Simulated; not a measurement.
## AlF$_{3}$ ··· C$_{3}$H$_{4}$N$_{2}$

The pair of AlF$_{3}$ (SMILES F[Al](F)F, atoms 1–4) and C$_{3}$H$_{4}$N$_{2}$ (SMILES c1c[nH]cn1, atoms 5–13), both closed shells, in one local arrangement (a lower one may exist), relaxed at PBE0-D4/def2-TZVP:

```
13
angstrom
F 1.6717 -1.2738 -2.0424
Al 0.7028 0.0817 -2.1123
F 1.4873 1.5359 -2.2477
F -0.6733 -0.0489 -3.0277
C -0.7998 0.9071 0.3686
C -0.9549 0.4881 1.6506
N -0.1739 -0.6335 1.7710
C 0.4218 -0.8669 0.5967
N 0.0596 0.0531 -0.2727
H -1.2385 1.7516 -0.1355
H -1.5369 0.8785 2.4671
H -0.0623 -1.1922 2.5994
H 1.0966 -1.6808 0.3848
```

Basis: def2-TZVPPD, with def2-QZVPPD for the basis limit; cores frozen in the correlated methods. B3LYP uses VWN-RPA correlation. Extrapolation: Hartree–Fock as exp(−7.88 √X), correlation as X^−2.97. Interaction energies count from these two fragments, frozen as in the pair, with the counterpoise correction; negative means bound.

Q: What is the interaction energy by CCSD(T) at an estimated basis limit (MP2 extrapolated from triple and quadruple zeta, plus CCSD(T) − MP2 in triple zeta)? (To be estimated.)

A: The calculation gives: -239.8 kJ/mol. Hartree–Fock alone gives -242.8 kJ/mol at the basis limit. It counts from the two fragments frozen as in the pair.

The same quantity by other methods in triple zeta, and each one's difference from that estimate:
| method | E_int (kJ/mol) | difference |
| --- | --- | --- |
| PBE-D4 | -225.3 | 14.4 |
| revPBE-D4 | -218.5 | 21.2 |
| BLYP-D4 | -222.2 | 17.5 |
| r2SCAN-D4 | -242.2 | -2.4 |
| B97M-V | -239.5 | 0.2 |
| PBE0-D4 | -242.1 | -2.4 |
| B3LYP-D4 | -238.7 | 1.1 |
| HSE06-D4 | -241.4 | -1.6 |
| wB97X-V | -241.9 | -2.2 |
| wB97M-V | -239.1 | 0.7 |
| B2PLYP | -227.6 | 12.1 |
| HF | -242.5 | -2.8 |
| MP2 | -227.4 | 12.3 |
| CCSD | -235.8 | 3.9 |
| CCSD(T) | -233.4 | 6.4 |
Differences are method less estimate.

Q: Which atoms make the shortest contact between the fragments?

A: Al2 and N9, 1.95 Å apart.

Energy to bend the free fragments (PBE0-D4 minima) into their shapes in the pair, CCSD(T)/def2-TZVPPD: AlF$_{3}$ 38.7 kJ/mol; C$_{3}$H$_{4}$N$_{2}$ 4.8 kJ/mol. This must be added to the interaction energy to get the binding energy from relaxed fragments.

Basis-set superposition shift (counterpoise-corrected less uncorrected): CCSD(T) 9.9; MP2 9.8; HF 2.5; PBE0-D4 2.6; wB97M-V 2.4 kJ/mol.

The T1 diagnostic stays at or below 0.015.

For scale, one of the runs: CCSD(T)/def2-TZVPPD, 421 basis functions (an equivalent command: `dft run in.yaml --threads 2 --backend cuda`). Time: 84 s of wall clock on 2 CPU threads and a share of one NVIDIA H100; the host was shared. Peak host memory: 2.1 GiB.
